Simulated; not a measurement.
Reactions of `OB(F)Br`.

Computed with an electronic-structure code on PBE0-D4/def2-TZVP structures; ΔE is electronic, products minus reactants. CCSD(T)/CBS is the MP2 limit (def2-TZVPP, def2-QZVPP) plus CCSD(T) − MP2 in def2-TZVPP, frozen cores. This one scheme is used for every species. DFT in def2-TZVPP. Open shells (•) are unrestricted, without spin–orbit coupling. For Br outer-core shells are correlated without core-valence functions, which leaves a few kJ/mol of doubt a bond. Scalar relativity is left out up to krypton. Each species was taken in one conformer, which may not be the lowest.

| reaction | ωB97X-V (kJ/mol) | CCSD(T)/CBS(def2) (kJ/mol) |
| --- | --- | --- |
| `OB(F)Br` + H–F → `FB(F)Br` + H₂O | -4 | -2 |
| `OB(F)Br` + `C=N` → `C=NB(F)Br` + H₂O | 63 | 60 |
| `OB(F)Br` + `O[SiH2]O` → `O[SiH2]B(F)Br` + hydrogen peroxide | 595 | 612 |
| `OB(F)Br` + NH₃ → `NB(F)Br` + H₂O | 14 | 12 |
| `OB(F)Br` + `COC(C)(F)Cl` → `COB(O)Br` + `CC(F)(F)Cl` | 12 | 14 |
| `OB(F)Br` + silanol → `OB(F)O[SiH3]` + HBr | -59 | -59 |
| `OB(F)Br` + CH₃OH → `COB(F)Br` + H₂O | -4 | -8 |
| `OB(F)Br` → `F[B]Br`• + `[OH]`• | 639 | 645 |
| `OB(F)Br` + `C=N` → `C=NB(O)F` + HBr | 12 | 15 |
| `OB(F)Br` + CH₄ → `CB(O)Br` + H–F | 129 | 121 |

Largest T1 diagnostic: 0.013, for `C=NB(O)F`.

Wall-clock times of runs on species here (2 to 12 atoms): PBE0-D4/def2-TZVPP single point (24 runs), 0.15 to 17 s each; PBE0-D4/def2-TZVP vibrational analysis (24 runs), 0.8 s to 8.4 min each. They ran on 2 to 4 threads of various AMD EPYC, Arm Neoverse and Intel Xeon processors (where recorded). Some hosts were shared, so the times are rough. The program was a development build.
